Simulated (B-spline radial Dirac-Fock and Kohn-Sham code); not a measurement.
**Form factor and incoherent scattering function of Am²⁶⁺**

System: the Am²⁶⁺ ion in the configuration [Xe] 4f14 5d1.

The run's input, task.json:

```json
{"items": [{
  "Z": 95,
  "q": 26,
  "cfg": [[1, 0, 2], [2, 0, 2], [2, 1, 6], [3, 0, 2], [3, 1, 6], [3, 2, 10], [4, 0, 2], [4, 1, 6], [4, 2, 10], [4, 3, 14], [5, 0, 2], [5, 1, 6], [5, 2, 1]],
  "A": 243,
  "rrms": 5.9048,
  "do": ["scatter"],
  "s": [0.0, 0.08, 0.09, 0.11, 0.14, 0.17, 0.2, 0.24, 0.29, 0.35, 0.42, 0.51, 0.62, 0.74, 0.9, 1.08, 1.31, 1.57, 1.9, 2.29, 2.76, 3.33, 4.02],
  "pz": [0, 0.1, 0.2, 0.3, 0.4, 0.5, 0.6, 0.8, 1.0, 1.2, 1.4, 1.6, 1.8, 2.0, 2.5, 3.0, 4.0, 5.0, 7.0, 10.0, 15.0, 20.0, 30.0, 40.0, 60.0, 100.0],
  "hv_scatter": [1000, 2000, 10000, 17479.3, 20000, 30000, 200000, 1000000]
}]}
```

Launch: `python xray_run.py task.json out`

Model: configuration-average Dirac-Fock orbitals. Program: a radial atomic solver. f₀ is the Fourier transform of the spherical electron density, S the Waller-Hartree incoherent function, and s = sin θ/λ. The electron scattering factor follows from the Mott-Bethe formula f_e = 0.023934 Å⁻¹·(Z − f₀)/s².

```csv
s (Å⁻¹),f₀,S,f_e (Å)
0,69.000,0.000,–
0.08,68.598,0.344,98.736
0.09,68.492,0.434,78.327
0.11,68.243,0.643,52.925
0.14,67.783,1.028,33.236
0.17,67.220,1.490,23.007
0.2,66.560,2.022,17.017
0.24,65.541,2.824,12.241
0.29,64.064,3.946,8.804
0.35,62.042,5.415,6.439
0.42,59.419,7.224,4.828
0.51,55.785,9.600,3.609
0.62,51.210,12.480,2.727
0.74,46.361,15.525,2.126
0.9,40.495,19.342,1.611
1.08,34.908,23.163,1.233
1.31,29.187,27.280,0.918
1.57,24.202,31.247,0.687
1.9,19.618,35.723,0.500
2.29,16.149,40.450,0.360
2.76,13.672,45.328,0.256
3.33,11.551,49.858,0.180
4.02,9.260,53.674,0.127
```

f₀ starts at the number of electrons, 69, and has fallen to half at s ≈ 1.10 Å⁻¹. The sum of ⟨r²⟩ over the electrons is 8.578 bohr². For an ion f_e diverges as s goes to zero, because of the net charge.

Values without a named source are computed, but for edge energies of neutral atoms, which are taken from tables.
